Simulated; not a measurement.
Consider the formal exchange of groups at the Al–N bond: `[CH3][Al]([NH2])[Cl]` + `C=C[CH2][GaH2]` → `[CH3][Al]([Cl])[GaH2]` + `C=CCN`.

Isolated molecules relaxed with PBE0-D4/def2-TZVP; ΔE leaves out vibrations. CBS: MP2 limit from def2 TZ/QZ plus the TZ coupled-cluster correction, frozen cores. DFT in def2-TZVPP. For Ga outer-core shells are correlated without core-valence functions, which leaves a few kJ/mol of doubt a bond. Scalar relativity is left out up to krypton. Each species was taken in one conformer, which may not be the lowest.

`[CH3][Al]([NH2])[Cl]`:

Z-matrix (Å, degrees):
```
C
Al 1 1.937
H 1 1.094 2 110.8
H 1 1.093 2 112.1 3 -120.8
H 1 1.094 2 110.8 3 118.4
N 2 1.760 1 123.8 3 120.3
Cl 2 2.107 1 120.5 3 -59.7
H 6 1.007 2 124.5 1 -180.0
H 6 1.007 2 124.9 1 0.0
```

`C=C[CH2][GaH2]`:

Cartesian coordinates in Å:
```
C -0.654 1.220 0.470
C 0.021 0.696 -0.580
C -0.132 -0.670 -1.083
Ga 0.680 -1.071 0.728
H -0.389 2.188 0.874
H -1.535 0.735 0.878
H 0.880 1.255 -0.948
H -1.149 -1.053 -1.101
H 0.424 -0.894 -1.987
H 2.205 -0.830 0.964
H -0.351 -1.577 1.785
```

`[CH3][Al]([Cl])[GaH2]`:

Cartesian coordinates in Å:
```
C 0.492 -1.646 -0.574
Al -0.584 -0.131 0.006
Cl -2.679 -0.458 0.062
Ga 0.089 2.187 0.706
H 1.565 -1.439 -0.564
H 0.305 -2.512 0.069
H 0.212 -1.940 -1.591
H 0.206 3.379 -0.322
H 0.395 2.560 2.208
```

`C=CCN`:

Z-matrix (Å, degrees):
```
C
C 1 1.493
N 1 1.460 2 110.9
H 1 1.104 2 108.2 3 -124.6
H 1 1.094 2 109.2 3 119.5
C 2 1.324 1 125.0 3 -124.3
H 2 1.090 1 115.8 3 56.6
H 3 1.013 1 110.2 2 -176.0
H 3 1.013 1 110.1 2 -58.7
H 6 1.084 2 121.7 1 -178.7
H 6 1.086 2 121.3 1 1.3
```

| species | LC-ωPBE energy (Eh) |
| --- | --- |
| `[CH3][Al]([NH2])[Cl]` | -798.42198 |
| `C=C[CH2][GaH2]` | -2043.05436 |
| `[CH3][Al]([Cl])[GaH2]` | -2668.21494 |
| `C=CCN` | -173.20484 |

Task: Work out ΔE.

Result: ΔE = (-2668.21494) + (-173.20484) − (-798.42198) − (-2043.05436) = 0.05656 Eh = +1.54 eV. CCSD(T)/CBS gives +1.65 eV.

Largest T1 diagnostic among the species: 0.013.

In def2-TZVPP, CCSD(T) changes the Hartree–Fock value by +0.33 eV (the triples alone add +0.06 eV) and MP2 changes it by +0.54 eV. From BLYP to BHLYP (50 % exact exchange), in def2-TZVPP and without D4, ΔE moves by +0.04 eV. Leaving LDA and LC-ωPBE aside and taking each functional with its dispersion term where it has one, the values, not all of them listed here, spread over 0.24 eV, from revPBE-D4 to r2SCAN-D4. LDA lies +0.21 eV from PBE without D4.

Wall times of runs on species here (9 to 11 atoms): revPBE-D4/def2-TZVPP single point (4 runs), 1.5 to 2.9 s each on 2 to 4 threads; PBE-D4/def2-TZVPP single point (4 runs), 2 to 3.5 s each on 2 to 4 threads; PBE0-D4/def2-TZVPP single point (4 runs), 1.9 to 5.5 s each on 2 to 4 threads; r2SCAN-D4/def2-TZVPP single point (4 runs), 3.1 to 7 s each on 2 to 4 threads; CCSD(T)/def2-TZVPP single point (4 runs), 7.5 s to 1.8 min each on 2 to 4 threads, plus one NVIDIA H100 GPU for one of the runs; PBE0-D4/def2-TZVP vibrational analysis (4 runs), 46 s to 2.3 min each on 2 to 4 threads, plus one NVIDIA H100 GPU for one of the runs. They ran on AMD EPYC 7R13 or Arm Neoverse V2 (where recorded). Some hosts and some GPUs were shared, so the times are rough. The program was a development build.
